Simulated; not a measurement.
CH₃Cd, doublet, geometry from GFN2-xTB (such geometries of metal compounds can be far from the true shape) (the spin is typed, not shown lowest) (core potentials on Cd). Base run: B3LYP/def2-SVP.

Input for the program:
Input:
```yaml
crystal:
  periodic: [false, false, false]
  atoms:
    - {symbol: Cd, position_ang: [-0.28454196, -0.18019620, -0.22455766]}
    - {symbol: C, position_ang: [1.43785842, 0.91057443, 1.13474344]}
    - {symbol: H, position_ang: [2.00020119, 0.13796806, 1.65532392]}
    - {symbol: H, position_ang: [0.94346545, 1.57074460, 1.84460609]}
    - {symbol: H, position_ang: [2.08719670, 1.47725855, 0.47037687]}
basis:
  gaussian:
    orbitals: def2-SVP
hamiltonian:
  xc: b3lyp
magnetization: {spin_polarized: true, initial_magnetization: 1}
```

Each row names what was changed in the base input (with any setting that the change needs).

| change | ΔE vs base (kcal/mol) | <S^2> |
|---|---|---|
| base | 0.000 | 0.760 |
| charge = 1; multiplicity = 1 | 169.8 | 0.000 |
| charge = 1; multiplicity = 3 | 218.4 | 2.003 |
| charge = 0; multiplicity = 4 | 113.5 | 3.753 |
| charge = -1; multiplicity = 1 | -15.49 | 0.000 |
| reference = restricted open-shell | 1.15 | 0.750 |
| charge = 0; multiplicity = 4; reference = restricted open-shell | 114.4 | 3.750 |
| charge = 0; multiplicity = 6 | 365.4 | 8.754 |
| charge = 2; multiplicity = 2 | 549.2 | 0.751 |

All states are at the same geometry, so the differences are vertical. Another spin state of an ion may lie lower. Anions depend strongly on diffuse functions, and one that lies above the neutral species isn't bound at this level. A row whose <S^2> is well above S(S+1) is a mixture of spin states.
